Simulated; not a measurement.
CH5ClOSSi, SMILES `OC(Cl)[SiH2]S`. The species carries charge 0 and has multiplicity 1.

Cartesian coordinates in Å:
```
O -0.0742 0.9160 1.6014
C -0.4253 0.9659 0.2770
Cl -2.1469 0.3811 0.0039
Si 0.6541 -0.1392 -0.8335
S 0.7377 -2.0260 0.1635
H 0.1391 -0.0017 1.8265
H -0.4528 2.0129 -0.0242
H 0.0980 -0.2181 -2.2029
H 2.0544 0.3523 -0.8420
H -0.5842 -2.2433 0.0302
```

List the harmonic frequencies (cm⁻¹, unscaled) at PBE0-D4/def2-TZVP. (Best estimate.)

The program gave: 75, 123, 191, 280, 334, 426, 500, 527, 560, 571, 665, 715, 792, 863, 930, 1112, 1193, 1249, 1430, 2238, 2260, 2694, 3123, 3722.

Is this a minimum?

Yes, all 24 modes are real.

Give the ideal-gas thermochemistry at 298.15 K and 1 bar (rigid rotor, harmonic oscillator; point group C1, symmetry number 1).

Zero-point energy 159.0 kJ/mol; H(298) − E = 180.5 kJ/mol; entropy 356.4 J/(mol·K), of which translation 169.4, rotation 118.0, vibration 69.0; G(298) − E = 74.2 kJ/mol. Modes under 100 cm⁻¹ are hindered rotations or soft bends, so the harmonic entropy is rough.

And at 400, 500, 600, 800 and 1000 K?


```csv
T (K),H − E (kJ/mol),S (J/mol/K),G − E (kJ/mol)
400,193.2,392.9,36.0
500,207.4,424.6,-4.9
600,223.0,453.0,-48.8
800,257.1,501.8,-144.4
1000,294.0,543.0,-249.0
```

Wall times of runs on this molecule (10 atoms): PBE0-D4/def2-TZVP relaxation, 24 s; PBE0-D4/def2-TZVP vibrational analysis, 2 min. They ran on 4 threads of Intel Xeon Platinum 8488C. The hosts were shared, and the program was a development build.
